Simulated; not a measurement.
All-electron atom: the carbon ion C2+ in [He] 2s1 3d1 (not the ground configuration). All-electron calculation, Dirac Kohn-Sham, BLYP, spin-unpolarised, spherical densities, finite nucleus; open shells fill j = l - 1/2 first; Fermi nuclear charge, rms radius 2.4702 fm. Program: a radial shooting solver on a logarithmic mesh with Libxc functionals.

X-ray form factor f0, the Fourier transform of the density (f0(0) = 4):

| sin(theta)/lambda (1/angstrom) | f0 (electrons) |
|---|---|
| 0.05 | 3.755 |
| 0.1 | 3.247 |
| 0.15 | 2.799 |
| 0.2 | 2.496 |
| 0.25 | 2.285 |
| 0.3 | 2.118 |
| 0.4 | 1.862 |
| 0.5 | 1.684 |
| 0.6 | 1.551 |
| 0.8 | 1.327 |
| 1 | 1.112 |
| 1.25 | 0.862 |
| 1.5 | 0.654 |
| 2 | 0.372 |

Run time: the calculation behind this took 0.04 s of wall time on one thread (processor not recorded).
